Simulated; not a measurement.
`C[C](=S)[ZnH]` + `C[SiH2]N` → `C[SiH2][NH][ZnH]` + `CC=S` at 298.15 K and 1 bar (ligand exchange at a Zn–C bond).

Computed with an electronic-structure code on PBE0-D4/def2-TZVP structures; ΔE is electronic, products minus reactants. CBS: MP2 limit from def2 TZ/QZ plus the TZ coupled-cluster correction, frozen cores. Scalar relativity is left out up to krypton. One conformer a species, not always the lowest.

| species | CCSD(T)/CBS energy (Eh) | H − E (kJ/mol) | S (J/(mol·K)) |
| --- | --- | --- | --- |
| `C[C](=S)[ZnH]` | -2254.62441 | 149.1 | 331.3 |
| `C[SiH2]N` | -386.08232 | 225.7 | 304.4 |
| `C[SiH2][NH][ZnH]` | -2164.46335 | 220.6 | 357.3 |
| `CC=S` | -476.26007 | 153.8 | 272.4 |

H − E and S are ideal-gas, rigid-rotor, harmonic terms from PBE0-D4/def2-TZVP, for one conformer and one mirror image of each species. 1 Eh = 2625.50 kJ/mol, R = 8.31446 J/(mol·K).

By hand: ΔE, ΔH, ΔS and ΔG.

ΔE = (-2164.46335) + (-476.26007) − (-2254.62441) − (-386.08232) = -0.01669 Eh = -43.8 kJ/mol. Δ(H − E) = 220.6 + 153.8 − 149.1 − 225.7 = -0.4, so ΔH = -44.2 kJ/mol. ΔS = 357.3 + 272.4 − 331.3 − 304.4 = -6.0 J/(mol·K). ΔG = -44.2 − 298.15 × (-6.0)/1000 = -42.4 kJ/mol.

By hand: the equilibrium constant, and the temperature at which ΔG would vanish if ΔH and ΔS stayed fixed.

log₁₀ K = −ΔG/(RT ln 10) = 7.4. ΔG = 0 at ΔH/ΔS = 7367 K, far beyond where these terms or the molecules hold.

The number of gas molecules stays the same, so ΔS is small and ΔH decides. A doubt of 5 kJ/mol in ΔE shifts log₁₀ K by 0.9 here. Other conformers and mirror images would add mixing entropy, several J/(mol·K) or more a flexible species. Modes under 60 cm⁻¹, often nearly free rotors, make the harmonic entropy too high. These are equilibria of isolated gas molecules and say nothing of rates. Largest T1 diagnostic: 0.019 (customary marks: 0.02 for closed shells, 0.045 for open ones).

Wall times of runs on species here (7 to 11 atoms): PBE0-D4/def2-TZVP relaxation (4 runs), 6 to 52 s each; PBE0-D4/def2-TZVP vibrational analysis (4 runs), 28 s to 2.6 min each. They ran on 2 to 4 threads of Arm Neoverse V1 or Intel Xeon Platinum 8488C (where recorded). Some hosts were shared with other jobs. The program was a development build.
